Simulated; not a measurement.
Th7+, configuration [Hg] 6p3. All-electron calculation, Dirac Kohn-Sham, relativistic LDA (MacDonald-Vosko exchange, VWN5 correlation), spin-unpolarised, spherical densities, finite nucleus; open shells fill j = l - 1/2 first; Fermi nuclear charge, rms radius 5.7848 fm. Program: a radial shooting solver on a logarithmic mesh with Libxc functionals.

Normalised radial functions P(r) = r R(r) (large component), r in bohr:

```
   r/bohr * 5p3/2, o 6p3/2 (the largest magnitude, 1.32, reaches the edge; | marks zero, & curves that meet)
0.0007413                             &
 0.001151                             &
 0.001787                             &
 0.002753                             &
 0.004274                             o*
 0.006637                             |o*
  0.01022                             |o *
  0.01587                             | o  *
  0.02445                             |  o   *
  0.03796                             |  o    *
  0.05895                             |o*
   0.0908                     *   o   |
    0.141                    *    o   |
   0.2172                             |   o   *
   0.3372                             |     o      *
   0.5236               *     o       |
   0.8064  *                   o      |
    1.252                 *           |            o
    1.944                            *|                o
    2.995                             *    o
     4.65                             &
```

5p3/2: eigenvalue -254.32 eV, 3 radial nodes at r = 0.0644, 0.182, 0.432 bohr, <r> = 0.806 bohr, 90 % of the charge inside 1.15 bohr. 6p3/2: eigenvalue -89.476 eV, 4 radial nodes at r = 0.0642, 0.180, 0.416, 0.944 bohr, <r> = 1.74 bohr, 90 % of the charge inside 2.44 bohr.

Cost: the calculation behind this took 0.17 s (wall time) on one thread (processor not recorded).
